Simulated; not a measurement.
The numbers below are computed, except where a source is named.
Species: the actinium ion Ac71+. Configuration: [Ar].

Level of theory: scalar-relativistic Kohn-Sham, r2SCAN, spin-polarised, spherical densities, finite nucleus; meta-GGA in the generalised Kohn-Sham scheme; Fermi nuclear charge, rms radius 5.6697 fm (a radial shooting solver on a logarithmic mesh with Libxc functionals).

Energy parts (eV):
total: -536053.02
kinetic: 644218.55
electron-nucleus: -1225014.91
Hartree: 50885.29
exchange-correlation: -6141.95

Orbitals (lengths in bohr, moments of r in powers of bohr; r(max) is where P^2 peaks; r(90%) holds 90 % of the orbital's charge):
orbital  occ.  eigenvalue (eV)      <r^2>    r(max)  r(90%)
1s          2        -113111.7  0.0002872  0.008615  0.0264
2s          2        -25640.96   0.004235   0.05060  0.0930
2p          6        -22495.71   0.003703   0.04281  0.0898
3s          2        -10063.74    0.02452    0.1384   0.214
3p          6        -9152.549    0.02511    0.1387   0.219
3d          0        -8470.216    0.01988    0.1112   0.200
4s          0        -5231.642    0.08649    0.2784   0.391

The highest occupied level is 3p at -9152.5 eV. Summed over all electrons, <r^2> = 0.2310 bohr^2, which gives a Langevin (diamagnetic) susceptibility term of -0.183 x 10^-6 cm^3/mol. The electron density at the nucleus is 5.288e+06 e/bohr^3 (large components only).

Run time: the run behind this took 0.1 s of wall time on one thread (processor not recorded).
